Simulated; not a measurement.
Harmonic frequencies (cm⁻¹) at PBE0-D4/def2-TZVP from the program: 93, 319, 331, 424, 477, 526, 691, 794, 935, 1868, 2198, 2206.

Task: Which molecule is it?
A. `Cl[SiH2][ZnH]`
B. `[OH][GeH]([PH2])[Br]`
C. `[SiH3][Zn][Cl]`
D. `CSP`

Result: A.

Wall times of runs on species here: PBE0-D4/def2-TZVP vibrational analysis (4 runs), 68 s to 2.9 min each. They ran on 2 to 4 threads of various AMD EPYC and Arm Neoverse processors. Shared hosts; development build.
